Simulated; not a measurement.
Cartesian coordinates in Å:
```
C 0.361 -0.990 -2.063
O -0.523 -0.174 -1.295
Al -0.175 0.529 0.539
C 1.692 0.015 0.870
C -1.602 -0.160 1.696
O -0.422 2.100 -0.198
H -0.074 -1.177 -3.045
H 1.341 -0.521 -2.163
H 0.468 -1.932 -1.530
H -0.634 0.710 -1.686
H 1.839 -1.071 0.890
H 2.021 0.385 1.847
H 2.385 0.430 0.131
H -1.510 -1.239 1.859
H -1.577 0.306 2.687
H -2.599 0.022 1.282
H -0.992 2.767 0.177
```

The species carries charge 0 and has multiplicity 1.

Question: List the PBE/def2-TZVPP orbital energies in eV (the Gaussian-basis code of the program). (Best estimate.)

Answer: the program gave: Occupied: -1505.12, -512.03, -508.97, -270.93, -267.43, -267.38, -105.40, -67.47, -67.33, -67.26, -27.19, -23.32, -18.13, -16.04, -15.80, -13.94, -12.55, -11.79, -11.11, -9.80, -8.93, -8.86, -8.71, -8.67, -8.20, -7.77, -6.79, -6.58, -5.55. Lowest empty: -0.37, 0.43, 0.54, 1.00, 1.44, 1.71, 1.90, 2.23.
